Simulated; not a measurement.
Values are calculated unless marked as measured or tabulated.
Ionisation ladder of erbium, from Er28+ to Er39+. Each ion is in the ground configuration listed by NIST, and IE = E(next ion) - E(this ion). Level of theory: Dirac Kohn-Sham, PBE, spin-unpolarised, spherical densities, finite nucleus; open shells fill j = l - 1/2 first; Fermi nuclear charge, rms radius 5.2516 fm (a radial shooting solver on a logarithmic mesh with Libxc functionals).

species	configuration	E (hartree)	IE, Delta-SCF (eV)	IE, NIST (eV)	kind	error (eV)
Er28+	[Kr] 4d4	-12715.8103	1047.8	1046	theory	+1.8
Er29+	[Kr] 4d3	-12677.3043	1094.7	1092	theory	+2.7
Er30+	[Kr] 4d2	-12637.0742	1142.2	1142	theory	+0.2
Er31+	[Kr] 4d1	-12595.0988	1190.3	1188	theory	+2.3
Er32+	[Kr]	-12551.3578	1373.0	1370	theory	+3.0
Er33+	[Ar] 3d10 4s2 4p5	-12500.9015	1421.0	1416	theory	+5.0
Er34+	[Ar] 3d10 4s2 4p4	-12448.6798	1469.3	1468	theory	+1.3
Er35+	[Ar] 3d10 4s2 4p3	-12394.6824	1517.9	1516	theory	+1.9
Er36+	[Ar] 3d10 4s2 4p2	-12338.9007	1631.0	1625	theory	+6.0
Er37+	[Ar] 3d10 4s2 4p1	-12278.9610	1682.1	1678	theory	+4.1
Er38+	[Ar] 3d10 4s2	-12217.1450	1814.7	1803	theory	+11.7
Er39+	[Ar] 3d10 4s1	-12150.4555	1866.2	1858.5	semi-emp.	+7.7

Reference values: NIST Atomic Spectra Database (exp. = measured, semi-emp. = semi-empirical, theory = theoretical value adopted there). The ionisation energy per charge of the ion left behind rises most, in proportion, at Er32+ ([Kr]), from 37.195 to 41.606 eV. Spin polarisation and multiplet splitting are left out, so open shells lie too high by an amount that depends on their filling.

Beside tabulated values, note that spin-unpolarised runs miss the spin-polarisation part of the exchange energy of open shells.

Timing: 13 timed runs behind this took 0.08 to 4.2 s of wall time each (median 0.1 s), on one thread (processor not recorded).
